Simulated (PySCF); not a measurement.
Compound: CH9PPbSi.
SMILES with atom numbers: `[SiH3:1][CH2:2][PbH2:3][PH2:4]` (hydrogens: H5, H6, H7 on Si1; H8, H9 on C2; H10, H11 on Pb3; H12, H13 on P4)

Method: PySCF, PBE0-D3(BJ)/def2-SVP geometry optimisation, gas phase, def2 core potentials past Kr; density fitting, grid level 1; the optimiser is geomeTRIC in internal coordinates, started from a GFN2-xTB structure with every atom displaced at random (about 0.01 Å).

Step 0: E = -23582.3768 eV
```
atom  x, y, z in Å  |  force x, y, z in eV/Å
Si1    -2.4054   -0.2478    0.5776    0.035   1.399  -0.797
C2     -0.9511    0.6109   -0.2529    0.653  -0.311   0.637
Pb3     1.0418   -0.3746    0.3097    0.270   0.315   0.105
P4      3.0350   -0.0204   -1.4310   -2.098  -0.394  -1.637
H5     -3.6427    0.4602    0.1111   -0.112  -0.118   0.100
H6     -2.3089   -0.1003    2.0238    0.060  -0.063   0.733
H7     -2.4724   -1.6282    0.1705   -0.050  -1.048  -0.181
H8     -0.9834    0.5750   -1.3378   -0.133  -0.043  -0.486
H9     -0.8413    1.6590    0.0625   -0.057   0.002   0.017
H10     0.8568   -2.1113    0.5663   -0.096  -0.129  -0.128
H11     1.5952    0.2234    1.9171   -0.127   0.041  -0.248
H12     3.1543    1.3189   -1.1029    0.056   1.061   0.215
H13     3.9283   -0.3816   -0.5031    1.600  -0.713   1.670
```

**Question.** Estimate the geometry and energy of step 1. (The exact step hangs on the optimiser's Hessian estimate; all steps are aligned on step 0, rigid shifts and turns removed.)

**Answer.** E = -23582.6224 eV, largest force 0.596 eV/Å
```
atom  x, y, z in Å  |  force x, y, z in eV/Å
Si1    -2.3584   -0.1836    0.5230    0.105  -0.181   0.087
C2     -0.8320    0.5822   -0.2498   -0.337   0.201  -0.176
Pb3     1.0552   -0.4143    0.3823    0.183  -0.110   0.088
P4      2.8609   -0.0085   -1.4477    0.336  -0.013   0.492
H5     -3.6429    0.4695    0.1250    0.010   0.082  -0.058
H6     -2.2449   -0.1039    2.0146   -0.026  -0.015  -0.007
H7     -2.4352   -1.6294    0.1341   -0.031   0.048   0.031
H8     -0.8782    0.5405   -1.3511    0.033  -0.020   0.072
H9     -0.7281    1.6379    0.0451   -0.001   0.016  -0.013
H10     0.8130   -2.1541    0.5723   -0.015  -0.016  -0.038
H11     1.5480    0.2538    1.9473    0.016   0.024  -0.013
H12     2.9569    1.3847   -1.0937    0.019  -0.187  -0.050
H13     3.8913   -0.3917   -0.4904   -0.291   0.171  -0.415
```

The energy changes by -0.2455 eV. The first-order estimate −F·Δx gives -0.6396 eV and the mean of the old and new forces, exact on a quadratic surface, -0.2574 eV. The step makes an angle of 68° with the force vector and moves no atom by more than 0.208 Å.

The cost below is that of the whole optimisation. Time: 84 s; peak memory 0.52 GiB. Hardware: one thread of an Arm Neoverse V2, shared host with 96 logical CPUs at a one-minute load of 35.
